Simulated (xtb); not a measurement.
xtb input:

```bash
xtb mol.xyz --gfn 1 --opt tight --chrg 0 --uhf 0
```
mol.xyz:
```
3

Ti    -0.06250553    -0.34995921    -0.15182726
O      1.12299645     0.66889612    -0.65082988
O     -0.95110625     0.29349171     1.06835486
```

Task: Predict the final energy.

Result: -10.61560 Eh (GFN1-xTB).
